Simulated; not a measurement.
Reactions of `C=[N][GeH2][NH2]`.

Computed with an electronic-structure code on PBE0-D4/def2-TZVP structures; ΔE is electronic, products minus reactants. CCSD(T)/CBS is the MP2 limit (def2-TZVPP, def2-QZVPP) plus CCSD(T) − MP2 in def2-TZVPP, frozen cores. This one scheme is used for every species. DFT in def2-TZVPP. B3LYP here is the variant with VWN-RPA as its local correlation; programs differ in this. For Ge, Se outer-core shells are correlated without core-valence functions, which leaves a few kJ/mol of doubt a bond. Scalar relativity is left out up to krypton. One conformer a species, not always the lowest.

| reaction | CCSD(T)/CBS(def2) (kJ/mol) |
| --- | --- |
| `C=[N][GeH2][NH2]` + `N[SiH2][SiH2]Cl` → `[NH2][GeH2][SiH2]Cl` + `C=N[SiH2]N` | -49 |
| `C=[N][GeH2][NH2]` + `CC(O)F` → `[NH2][GeH2][F]` + `C=NC(C)O` | -77 |
| `C=[N][GeH2][NH2]` + `CNCC=S` → `[NH2][GeH2][CH]=S` + `C=NCNC` | ? |
| `C=[N][GeH2][NH2]` + `N[SiH2]O[SiH](N)F` → `[NH2][GeH2][O][SiH](N)F` + `C=N[SiH2]N` | 29 |
| `C=[N][GeH2][NH2]` + H₂O → `[NH2][GeH2][OH]` + `C=N` | -20 |
| `C=[N][GeH2][NH2]` + `C[SiH](F)[SeH]` → `C=[N][GeH2][CH3]` + `N[SiH](F)[SeH]` | -41 |
| `C=[N][GeH2][NH2]` + `OBO` → `[NH2][GeH2][B](O)O` + `C=N` | ? |
| `C=[N][GeH2][NH2]` + `[F][GeH3]` → `C=[N][GeH3]` + `[NH2][GeH2][F]` | -14 |
| `C=[N][GeH2][NH2]` + `N[SiH2]CO` → `N[SiH2][GeH2][NH2]` + `C=NCO` | ? |
| `C=[N][GeH2][NH2]` + `[SiH3][SiH2]Cl` → `[NH2][GeH3]` + `C=N[SiH]([SiH3])Cl` | -38 |

Question: Fill in the missing values. (An estimate is asked.)

Answer: Computed: `C=[N][GeH2][NH2]` + `CNCC=S` → `[NH2][GeH2][CH]=S` + `C=NCNC`: +38.0 kJ/mol; `C=[N][GeH2][NH2]` + `OBO` → `[NH2][GeH2][B](O)O` + `C=N`: +28.5 kJ/mol; `C=[N][GeH2][NH2]` + `N[SiH2]CO` → `N[SiH2][GeH2][NH2]` + `C=NCO`: +24.5 kJ/mol.

Largest T1 diagnostic: 0.014, for `CNCC=S`.

Wall-clock times of runs on species here (3 to 13 atoms): PBE0-D4/def2-TZVPP single point (28 runs), 0.2 to 10 s each on 2 to 4 threads, plus one NVIDIA H100 GPU for 2 of the runs; PBE0-D4/def2-TZVP vibrational analysis (16 runs), 0.8 s to 3.9 min each on 2 to 4 threads. They ran on various AMD EPYC, Arm Neoverse and Intel Xeon processors (where recorded). Some hosts and some GPUs were shared, and the program was a development build.
